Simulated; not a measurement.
CN, charge +1, singlet, geometry from GFN2-xTB (a state made from the parent by changing its charge); REVPBE/STO-3G run with an electronic-structure code.

The input:
Input:
```yaml
crystal:
  periodic: [false, false, false]
  atoms:
    - {symbol: C, position_ang: [-0.00000000, -0.00000000, -0.59337256]}
    - {symbol: N, position_ang: [0.00000000, 0.00000000, 0.50860505]}
basis:
  gaussian:
    orbitals: STO-3G
hamiltonian:
  xc: revpbe
total_charge: 1
```

### Question
Predict the main parts of the log of this run.

### Answer

```
Functional definition: revPBE
133 factors; integrals over basis functions are off by at most 6.8e-6 eV
mean field evaluation 1: about -2462.5429 eV, gradient 6.5e1 eV
mean field evaluation 2: about -2368.1466 eV, gradient 1.5e2 eV
mean field evaluation 4: about -2472.0772 eV, gradient 3.6e1 eV
mean field evaluation 8: about -2472.2159 eV, gradient 3.4e1 eV
mean field evaluation 16: about -2467.5219 eV, gradient 1.8e1 eV
mean field -2475.28546022 eV, -90.9650628545 hartree, gradient 1.9e-5 eV, S^2 0.000000; 0 other end points of the search recorded, 0 dependent functions left out
reference -2475.28547012 eV, -90.9650632181 hartree; 6, 6 occupied and 4, 4 virtual orbitals, 133 factors
Total energy: -2475.28547012 eV, -90.9650632181 hartree
```
